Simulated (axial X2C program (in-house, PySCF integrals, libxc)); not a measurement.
LiAt⁻: from the spin-free to the two-component result

All values were computed with an axial X2C code built on PySCF integrals. Spin-free means the one-electron spin-free X2C Hamiltonian; two-component (2c) means X2C with spin–orbit coupling and atomic mean-field two-electron Coulomb and Gaunt terms, so the difference of the two also holds small scalar two-electron terms. Basis: At dyall-acv3z [13s15p11d6f1g], Li dyall-av3z [9s9p3d] (cores contracted in-house); Gaussian nuclei, density fitting, unrestricted open shells. Masses: At 209.987 u, Li 7.016 u.

Spin-free state: M_S = 1/2, Λ = 0 (beyond evenly filled blocks: σα); fragments At- + Li.

```json
{"level": "PBE0", "Re (Å)": "2.641", "ωe (cm⁻¹)": "336.5", "De (eV)": "1.201", "μ (D)": "-9.48"}
{"level": "HF", "Re (Å)": "2.687", "ωe (cm⁻¹)": "323.7", "De (eV)": "1.079", "μ (D)": "-9.72"}
{"level": "MP2", "Re (Å)": "2.684", "ωe (cm⁻¹)": "325.2", "De (eV)": "1.156", "μ (D)": "n/a"}
{"level": "CCSD", "Re (Å)": "2.681", "ωe (cm⁻¹)": "326.8", "De (eV)": "1.178", "μ (D)": "n/a"}
{"level": "CCSD(T)", "Re (Å)": "2.683", "ωe (cm⁻¹)": "325.5", "De (eV)": "1.183", "μ (D)": "n/a"}
{"level": "PBE", "Re (Å)": "2.651", "ωe (cm⁻¹)": "331.1", "De (eV)": "1.197", "μ (D)": "-9.59"}
```

Correlated methods: 9 electrons correlated (number of frozen shells: At 5 s, 4 p, 3 d, 1 f; Li 1 s), 255 virtual spin orbitals or spinors in MP2, 89 natural virtuals in coupled cluster.

Dipoles are positive if Li is the positive end and refer to the centre of mass.

Two-component determinant lowest at the distance of the search:

Ω = 1/2 (⟨Sz⟩ = 0.50, ⟨Lz⟩ = 0.00 at HF); fragments At- + Li.

```
  level  Re (Å)  ωe (cm⁻¹)  De (eV)  μ (D)
   PBE0   2.663      323.4    1.169  -9.47
     HF   2.709      311.2    1.040  -9.71
    MP2   2.703      314.3    1.125    n/a
   CCSD   2.700      315.5    1.147    n/a
CCSD(T)   2.702      314.5    1.153    n/a
    PBE   2.674      317.1    1.164  -9.57
```

Q: From the two tables, how do the constants change at the CCSD(T) level (2c against spin-free)?

A: At the CCSD(T) level Re increases by 0.019 Å and ωe decreases by 11.0 cm⁻¹; De changes by -0.030 eV.

One determinant describes the state; a PBE0 search over occupations chose it and may have missed a lower one. De is counted from the lowest determinant-based energies of the atoms at the same level, without counterpoise correction. Density functionals use the spin component along the axis (collinear). Coupled cluster ran in a truncated set of natural virtual spinors; the MP2 energy of the rest was added. (T) has no such correction and the atoms are truncated less, which lowers De at CCSD(T) by a hundredth of an eV or more. The highest occupied level of some functionals is positive through self-interaction error; at Hartree–Fock it is bound. With the outer-core shells frozen, correlated bond lengths of heavy atoms tend to come out a few hundredths of an ångström too long. Hartree–Fock gets electron affinities wrong, so its lowest charge split need not be the true one.

Cost: 10 timed runs behind this (inputs of 2 atoms) needed 11 to 41 s of wall time each (median 23 s), on one thread of Arm Neoverse V1. The hosts were shared, so the times are rough.
